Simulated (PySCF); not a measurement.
**[OsCp(CO)2(CS)]+: computed shieldings and shifts**

[OsCp(CO)2(CS)]+, [C8H5O2OsS]+, point group C1.

Bonds: Os1-C2, Os1-C3, Os1-C4, Os1-C5, Os1-C6, Os1-C12, Os1-C14, Os1-C16, C2-C3, C2-C6, C3-C4, C4-C5, C5-C6, C12-O13, C14-O15, C16-S17. C2 carries H7; C3 carries H8; C4 carries H9; C5 carries H10; C6 carries H11.

Total charge +1.

GIAO calculations in PySCF 2.14.0 with density-fitted response routines on the PBE0-D3(BJ)/def2-SVP structure: isolated species, scalar relativity only through the core potential, equivalent atoms averaged; basis pcSseg-1 (def2-TZVP on Os).

**Question.** Give the isotropic shieldings (ppm) with KT2, PBE0.

**Answer.** 
```csv
atoms,environment,KT2,PBE0
S17,sulfur bonded to C,200,137
O13/O15,oxygen bonded to C,-73.7,-90.8
C16,"carbon bonded to Os, S",-84.0,-121.1
C12/C14,"carbon bonded to O, Os",-3.4,-24.3
C2/C3/C4/C5/C6,"carbon bonded to 2 C, Os, H",93.9,89.1
H7/H8/H9/H10/H11,"hydrogen on a carbon bonded to 2 C, Os",25.56,25.59
HOMO–LUMO gap (eV),–,3.89,5.62
```

**Question.** And the chemical shifts, against references computed in the same way?

**Answer.** 
| atoms | nucleus, reference | KT2 | PBE0 |
| --- | --- | --- | --- |
| S17 | ³³S, CS2 | 319 | 358 |
| O13/O15 | ¹⁷O, H2O | 404.3 | 425.4 |
| C16 | ¹³C, TMS | 267.2 | 305.5 |
| C12/C14 | ¹³C, TMS | 186.6 | 208.7 |
| C2/C3/C4/C5/C6 | ¹³C, TMS | 89.3 | 95.3 |
| H7/H8/H9/H10/H11 | ¹H, TMS | 5.62 | 5.67 |

**Question.** Which part of the shielding of S17 depends on the functional?

**Answer.** Diamagnetic: KT2 1059, PBE0 1057 ppm; paramagnetic: KT2 -859, PBE0 -919 ppm. The diamagnetic part, set mainly by inner electrons, hardly moves; the paramagnetic part goes with low-lying magnetically allowed excitations and carries the spread.

Os is described by an effective core potential, so it has no shielding of its own here; spin–orbit effects on the atoms bonded to it, which can be large, are absent, and the values of these neighbours are rough. The averaged C atoms aren't alike in the static structure (σ from 84 to 102 ppm); the average presumes fast exchange among these sites. Unscaled 17O shifts of doubly bonded oxygen tend to come out too high, by tens of ppm or more. Experimental scales use liquid or dissolved standards, which lie at an offset from isolated H2O (liquid H2O: subtract about 36 ppm).

Wall time of the runs with 17 atoms in the input: PBE0/pcSseg-1 Os:def2-TZVP NMR shielding, 99 s; KT2/pcSseg-1 Os:def2-TZVP NMR shielding, 1.8 min. They ran on one thread of Arm Neoverse V1. The times give a sense of scale, and aren't a controlled comparison. The hosts were shared, so the times are rough.
